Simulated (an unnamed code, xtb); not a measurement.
One start, two levels: Mg2F4, start arrangement: direct bond, ends eclipsed.

```xyz
6

Mg    -0.4357    -0.9236    -0.9722
Mg     0.4357     0.9236     0.9722
F     -0.8322    -0.3107    -2.8127
F     -0.6512    -2.8336    -0.4969
F      0.6512     2.8336     0.4969
F      0.8322     0.3107     2.8127
```
Charge 0, spin multiplicity 1.

With GFN2-xTB as run in xtb 6.7.1 the first stationary point (saddle of order 5, 111i, 84i, 79i, 47i cm⁻¹; D2h, probably held by the symmetry of the start) lies 26.3 kcal/mol below the start; after following the imaginary mode down by a further 35.3 kcal/mol, the atoms rearrange to a network that is three-dimensional, 6 bonds (2 F with 1 neighbour, 2 F with 2 neighbours, 2 Mg with 3 neighbours); point group C2h.

**Question.** What does B3LYP (VWN5)-D3(BJ)/def2-TZVP, restricted as run in the unnamed code give from the same start?

**Answer.** A different structure: the first stationary point (no bound minimum reached, the pieces drift apart (imaginary modes left, in cm⁻¹: 12i; the symmetry of the start may hold them in an orientation that does not bind)) lies 101.3 kcal/mol below the start; it ends as separated F2Mg + F2Mg (closest contact F3···F5 9.3 Å), SMILES [F][Mg][F].[F][Mg][F]; point group D2h.
Distances (Å): Mg1–F3 1.751, Mg1–F4 1.751, Mg2–F5 1.751, Mg2–F6 1.751; angles (°): F3–Mg1–F4 179.3, F5–Mg2–F6 179.3; closest contact between the pieces: F3···F5 9.27. B3LYP (VWN5)-D3(BJ): Another start of this set ends 59.8 kcal/mol lower at this level (planar, 6 bonds (2 F with 1 neighbour, 2 F with 2 neighbours, 2 Mg with 3 neighbours); D2h).
B3LYP (VWN5)-D3(BJ): Distances between the pieces and their soft modes are only loosely converged. Bonds are judged by distance (1.2 times the sum of covalent radii, 1.32 for bridging hydrogen, 1.5 where pieces are held stiffly; atoms across a flat four-ring of two O, N, S or halogen bridges, and doubly bridged s-block atoms, are not joined).
